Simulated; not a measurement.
H$_{3}$B$_{3}$O$_{3}$, charge -1, doublet, geometry from GFN2-xTB (a state made from the parent by changing its charge; the spin is typed, not shown lowest) (a gas-phase anion, which may not be bound at this level); B3LYP/3-21G.

Starting point, a job that works:

Input for the program:
Input:
```yaml
crystal:
  periodic: [false, false, false]
  atoms:
    - {symbol: B, position_ang: [-0.60728257, 1.19685265, 0.16902071]}
    - {symbol: O, position_ang: [-1.40348450, 0.03382337, 0.16762818]}
    - {symbol: B, position_ang: [-0.69503032, -1.15694414, -0.09071650]}
    - {symbol: O, position_ang: [0.61276089, -1.23313937, -0.19279040]}
    - {symbol: B, position_ang: [1.48170512, -0.05401672, -0.01105707]}
    - {symbol: O, position_ang: [0.70335584, 1.19703216, 0.07537462]}
    - {symbol: H, position_ang: [-1.20229179, 2.23220637, 0.28760299]}
    - {symbol: H, position_ang: [-1.36553159, -2.14663289, -0.19559398]}
    - {symbol: H, position_ang: [2.36980431, 0.00323830, -0.82994389]}
basis:
  gaussian:
    orbitals: 3-21G.json
hamiltonian:
  xc: b3lyp
total_charge: -1
magnetization: {spin_polarized: true, initial_magnetization: 1}
```
The basis file holds 3-21G in the JSON format of the Basis Set Exchange.

It converges to -300.62545 Eh.

Edit:
```diff
-    - {symbol: H, position_ang: [-1.36553159, -2.14663289, -0.19559398]}
+    - {symbol: H, position_ang: [-0.89618070, -1.45385076, -0.12217974]}
```

Question: Predict the outcome of the edited job.

Answer: Two atoms were placed far too close. The run ends without an error, but with the wrong result: -298.40758 Eh against -300.62545 Eh for the correct input (2.22 Eh).

Edit:
Input:
```diff
   gaussian:
-    orbitals: 3-21G.json
+    orbitals_basis: 3-21G.json
 hamiltonian:
```

Question: Predict the outcome of the edited job.

Answer: A key is misspelt. The program stops before any SCF cycle: `Error: YAML parse error: error: line 15 column 5: unknown field 'orbitals_basis', expected one of orbitals, fitting, final_grid, nuclear_model, ghost_atoms, point_charges, symmetry_tolerance_ang, pivot_positions_ang, initial_orbitals, maximum_overlap, occupati`.

Edit:
```diff
   atoms:
-    - {symbol: B, position_ang: [-0.60728257, 1.19685265, 0.16902071]}
+    - {symbol: B, position: [-0.60728257, 1.19685265, 0.16902071]}
```

Question: What happens when this is run?

Answer: position was typed without its unit. The program stops before any SCF cycle: `Error: invalid value for 'crystal.atoms': an atom of a molecule in open space has symbol and position_ang alone`.

Edit:
```diff
 magnetization: {spin_polarized: true, initial_magnetization: 1}
+scf: {max_iter: 200}
```

Question: What happens when this is run?

Answer: A plane-wave key was typed in a Gaussian-basis run. The program stops before any SCF cycle: `Error: invalid value for 'basis.gaussian': such a run doesn't read scf.max_iter; remove what it names`.
